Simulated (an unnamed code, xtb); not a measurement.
One start, two levels: [germylsilane]+ (intended: bonds 3 Ge–H, 1 Ge–Si, 3 H–Si), reference geometry (rough parent molecule geometry).

```xyz
8

Si    -0.0465    -0.8555     0.8651
Ge     0.0382     0.7816    -0.7888
H      1.1021    -0.7248     1.7624
H     -1.2739    -0.7280     1.6494
H     -0.0160    -2.1839     0.2515
H      1.1013     0.5849    -1.8345
H     -1.2109     0.9495    -1.6043
H      0.3056     2.1764    -0.3009
```
Charge +1, spin multiplicity 2.

With GFN2-xTB as run in xtb the first stationary point (minimum) lies 50.3 kJ/mol below the start; the intended bonds are there; the shape is nearly staggered C3v (C3 only through a slight twist left where the relaxation stopped on the soft torsion).

### Question
What does r2SCAN/def2-TZVP, unrestricted in the unnamed code give from the same start?

### Answer
The same connectivity: the first stationary point (minimum) lies 136.5 kJ/mol below the start; the intended bonds are there; point group C3v.
Bonds (Å): Si1–Ge2 2.736, Si1–H3 1.474, Si1–H4 1.474, Si1–H5 1.474, Ge2–H6 1.521, Ge2–H7 1.521, Ge2–H8 1.521; angles (°): Ge2–Si1–H3 97.8, Ge2–Si1–H4 97.9, Ge2–Si1–H5 97.8, H3–Si1–H4 118.2, H3–Si1–H5 118.2, H4–Si1–H5 118.2, Si1–Ge2–H6 97.1, Si1–Ge2–H7 97.1, Si1–Ge2–H8 97.1, H6–Ge2–H7 118.5, H6–Ge2–H8 118.5, H7–Ge2–H8 118.5. GFN2-xTB: This xTB method has no spin polarisation; the multiplicity only sets the occupations.
r2SCAN: <S²> = 0.76. Bonds are judged by distance (1.2 times the sum of covalent radii, 1.32 for bridging hydrogen, 1.5 where pieces are held stiffly; atoms across a flat four-ring of two O, N, S or halogen bridges, and doubly bridged s-block atoms, are not joined).
